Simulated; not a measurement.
Results of a calculation; reference values are marked as such.
All-electron atom: Pa4+ in [Rn] 5f1.

Level of theory: Dirac Kohn-Sham, BLYP, spin-unpolarised, spherical densities, finite nucleus; open shells fill j = l - 1/2 first; Fermi nuclear charge, rms radius 5.6995 fm (a radial shooting solver on a logarithmic mesh with Libxc functionals).

Energy parts (hartree):
total: -27285.2291
kinetic: 33180.9197
electron-nucleus: -70077.5510
Hartree: 10080.3778
exchange-correlation: -468.9756

Orbitals (lengths in bohr, moments of r in powers of bohr; <r^-3> diverges for s and p1/2):
| orbital | occ. | eigenvalue (hartree) | <1/r> | <r^-3> |
|---|---|---|---|---|
| 1s1/2 | 2 | -4140.756 | 120.1 | - |
| 2s1/2 | 2 | -771.3200 | 30.30 | - |
| 2p1/2 | 2 | -744.2911 | 30.28 | - |
| 2p3/2 | 4 | -611.0452 | 22.50 | 33960 |
| 3s1/2 | 2 | -194.9860 | 11.04 | - |
| 3p1/2 | 2 | -182.5348 | 10.96 | - |
| 3p3/2 | 4 | -151.9274 | 8.903 | 8383 |
| 3d3/2 | 4 | -131.8474 | 8.806 | 1490 |
| 3d5/2 | 6 | -125.5993 | 8.387 | 1154 |
| 4s1/2 | 2 | -50.32191 | 4.731 | - |
| 4p1/2 | 2 | -44.70054 | 4.624 | - |
| 4p3/2 | 4 | -36.76505 | 3.916 | 2196 |
| 4d3/2 | 4 | -27.71240 | 3.735 | 365.0 |
| 4d5/2 | 6 | -26.24819 | 3.588 | 275.2 |
| 4f5/2 | 6 | -14.36240 | 3.316 | 67.27 |
| 4f7/2 | 8 | -13.98492 | 3.260 | 63.05 |
| 5s1/2 | 2 | -12.14600 | 2.090 | - |
| 5p1/2 | 2 | -9.97807 | 1.980 | - |
| 5p3/2 | 4 | -8.12469 | 1.720 | 511.2 |
| 5d3/2 | 4 | -4.93432 | 1.497 | 69.73 |
| 5d5/2 | 6 | -4.65935 | 1.443 | 51.91 |
| 5f5/2 | 1 | -1.39403 | 0.9470 | 5.854 |
| 5f7/2 | 0 | -1.36286 | 0.9278 | 5.394 |
| 6s1/2 | 2 | -2.96523 | 0.8987 | - |
| 6p1/2 | 2 | -2.31928 | 0.8059 | - |
| 6p3/2 | 4 | -1.98343 | 0.7065 | 91.27 |

The highest occupied level is 5f5/2 at -37.934 eV. The electron density at the nucleus is 5.725e+06 e/bohr^3. For comparison, the ionisation energy in NIST's Atomic Spectra Database is 44.3 eV (theoretical). In exact Kohn-Sham theory the highest level is minus the ionisation energy, but local and semilocal functionals leave it too shallow, through self-interaction and a potential that decays too fast; potentials with the right tail come closer. The density falls to 0.001 e/bohr^3 at r = 3.49 bohr.

Beside tabulated values, note that spin-unpolarised runs miss the spin-polarisation part of the exchange energy of open shells.

Cost: the calculation behind this took 0.15 s of wall time on one thread (processor not recorded).
